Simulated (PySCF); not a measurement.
PySCF was given this input:
```python
from pyscf import gto, scf, dft

mol = gto.M(
    atom='''
O    -1.38660487    0.36377234   -0.18425808
Si   -0.02557603   -0.27268081    0.19968976
O     1.43136292    0.11341908   -0.16519900
''',
    basis='6-31g*',
    charge=-1,
    spin=1,
    verbose=4,
)

mf = dft.UKS(mol)
mf.xc = 'camb3lyp'
mf.kernel()
```

**Question.** What does this run give for the nuclear repulsion energy, number of basis functions, <S^2>?

**Answer.** 
The nuclear repulsion energy is 88.4076 Eh and the number of basis functions comes out as 46. The <S^2> is 0.755.

These values belong to the state on which the SCF converged, which isn't shown to be the lowest.
